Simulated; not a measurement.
`N[SiH]([AsH2])C=O`. Charge 0, multiplicity 1.

Cartesian coordinates in Å:
```
N 0.224 -1.621 0.109
Si 0.037 -0.060 -0.562
As 1.607 1.510 0.256
C -1.668 0.772 -0.228
O -2.473 0.318 0.548
H 0.280 -1.720 1.110
H -0.280 -2.394 -0.298
H 0.175 -0.149 -2.041
H 2.727 0.484 0.174
H 1.276 1.132 1.695
H -1.905 1.726 -0.765
```

**Question.** List the harmonic frequencies (cm⁻¹, unscaled) at PBE0-D4/def2-TZVP. (Estimate.)

**Answer.** The program gave: 53, 108, 116, 134, 167, 209, 334, 403, 462, 532, 553, 609, 733, 765, 884, 909, 915, 985, 1381, 1580, 1772, 2202, 2209, 2224, 2793, 3591, 3685.

**Question.** Is this a minimum?

**Answer.** Yes, all 27 modes are real.

**Question.** Give the ideal-gas thermochemistry at 298.15 K and 1 bar (rigid rotor, harmonic oscillator; point group C1, symmetry number 1).

**Answer.** Zero-point energy 181.3 kJ/mol; H(298) − E = 206.9 kJ/mol; entropy 391.6 J/(mol·K), of which translation 171.4, rotation 119.3, vibration 100.9; G(298) − E = 90.1 kJ/mol. Modes under 100 cm⁻¹ are hindered rotations or soft bends, so the harmonic entropy is rough.

**Question.** And at 400, 500, 600, 800 and 1000 K?

**Answer.** 
| T (K) | H − E (kJ/mol) | S (J/mol/K) | G − E (kJ/mol) |
| --- | --- | --- | --- |
| 400 | 221.0 | 432.3 | 48.1 |
| 500 | 236.6 | 467.1 | 3.1 |
| 600 | 253.6 | 497.9 | -45.2 |
| 800 | 290.6 | 551.0 | -150.3 |
| 1000 | 330.8 | 595.9 | -265.1 |

Wall times of runs on this molecule (11 atoms): PBE0-D4/def2-TZVP relaxation, 88 s; PBE0-D4/def2-TZVP vibrational analysis, 3.8 min. They ran on 4 threads (processor not recorded). The program was a development build.
